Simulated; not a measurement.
W(C2H4)(CO)5 (C7H4O5W). Charge 0, multiplicity 1. Geometry r2SCAN-D4/def2-SVP; atoms count from 1.

```xyz
17

W     0.0603   -0.3581   -0.3977
C    -0.6907    0.8012    1.6215
C     0.2860    1.6024    1.0484
H    -1.7509    1.0303    1.4785
H    -0.4493    0.1509    2.4674
H     1.3090    1.5933    1.4358
H     0.0075    2.4725    0.4465
C     0.2864   -1.6999   -1.8881
O     0.4158   -2.4672   -2.7404
C     1.4985   -1.3060    0.7376
O     2.3014   -1.8338    1.3733
C    -1.3885    0.6523   -1.4635
O    -2.1977    1.2181   -2.0572
C     1.5304    0.7568   -1.3339
O     2.3493    1.3587   -1.8725
C    -1.3842   -1.6255    0.3689
O    -2.1834   -2.3459    0.7754
```

In the def2 sets W takes a core potential; there is no spin–orbit coupling. Single mean-field runs in def2-TZVP are fitted with def2-universal-jkfit.

Q: Estimate the Mulliken populations from the PBE0/def2-TZVP orbitals of the program.

A: 
```tsv
atom	charge (e)	d electrons
W1	-0.12	4.86
C2	-0.26	–
C3	-0.26	–
H4	0.18	–
H5	0.18	–
H6	0.18	–
H7	0.18	–
C8	0.10	–
O9	-0.12	–
C10	0.05	–
O11	-0.10	–
C12	0.05	–
O13	-0.10	–
C14	0.11	–
O15	-0.09	–
C16	0.11	–
O17	-0.09	–
```
Mulliken values and Mayer orders depend strongly on the basis.

Q: And the Mayer bond orders between bonded heavy atoms (over 0.3)?

A: W1–C2 0.48 (2.45 Å); W1–C3 0.48 (2.45 Å); W1–C8 1.15 (2.02 Å); W1–C10 1.00 (2.06 Å); W1–C12 1.00 (2.06 Å); W1–C14 0.96 (2.07 Å); W1–C16 0.96 (2.07 Å); C2–C3 1.40 (1.39 Å); C8–O9 2.25 (1.15 Å); C10–O11 2.27 (1.15 Å); C12–O13 2.27 (1.15 Å); C14–O15 2.29 (1.15 Å); C16–O17 2.29 (1.15 Å).
